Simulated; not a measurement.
Reactions of `ClB[CH2][SnH3]`.

Gas-phase electronic energies from the program, PBE0-D4/def2-TZVP geometries. CCSD(T)/CBS adds triple-zeta CCSD(T) − MP2 to the extrapolated MP2 energy (def2 sets, frozen cores). This one scheme is used for every species. Functionals use def2-TZVPP. B3LYP here is the variant with VWN-RPA as its local correlation; programs differ in this. Elements past krypton have def2 core potentials. For I, Sb, Sn outer-core shells are correlated without core-valence functions, which leaves a few kJ/mol of doubt a bond. One conformer a species, not always the lowest.

```csv
reaction,B3LYP-D4 (kcal/mol),CCSD(T)/CBS(def2) (kcal/mol)
`ClB[CH2][SnH3]` + `N[SiH3]` → `[SiH3]NCBCl` + `[SnH4]`,22.5,25.7
`ClB[CH2][SnH3]` + H–F → `F[CH2][SnH3]` + `BCl`,33.8,38.4
`ClB[CH2][SnH3]` + HI → `[SnH3][I]` + `CBCl`,-26.0,-25.5
`ClB[CH2][SnH3]` + H₂O → `OBCl` + `[CH3][SnH3]`,-27.1,-24.8
`ClB[CH2][SnH3]` + HCl → `ClBCl` + `[CH3][SnH3]`,-13.2,-12.2
`ClB[CH2][SnH3]` + H₂S → `SBCl` + `[CH3][SnH3]`,-11.7,-11.0
`ClB[CH2][SnH3]` + `S[CH2][SbH2]` → `Cl[BH][SbH2]` + `SC[CH2][SnH3]`,11.9,11.6
`ClB[CH2][SnH3]` + `FCO[SiH3]` → `FCO[SiH2]BCl` + `[CH3][SnH3]`,13.2,13.8
`ClB[CH2][SnH3]` + `CCS` → `CC[S][SnH3]` + `CBCl`,-12.9,-11.8
`ClB[CH2][SnH3]` + `BS` → `SBBCl` + `[CH3][SnH3]`,11.0,11.9
```

Largest T1 diagnostic: 0.015, for `BS`.

Wall times of runs on species here (2 to 12 atoms): PBE0-D4/def2-TZVPP single point (26 runs), 0.15 to 4.4 s each; PBE0-D4/def2-TZVP vibrational analysis (21 runs), 0.8 s to 2.1 min each. They ran on 2 to 4 threads of various AMD EPYC, Arm Neoverse and Intel Xeon processors (where recorded). Some hosts were shared with other jobs. The program was a development build.
